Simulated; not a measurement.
The numbers below are computed, except where a source is named.
Species: Kr34+. Configuration: [He] (the NIST ground configuration). Code: a radial shooting solver on a logarithmic mesh with Libxc functionals. Model: non-relativistic Kohn-Sham, PBEsol, spin-unpolarised, spherical densities, point nucleus.

Unscreened Slater integrals over Kohn-Sham orbitals (eV). Empty in this configuration: 2s.

integral    value
F0(1s,1s)  605.67
F0(1s,2s)  200.17
G0(1s,2s)  20.663
F0(2s,2s)  143.34

Cost: the calculation behind this took 0.04 s of wall time on one thread (processor not recorded).
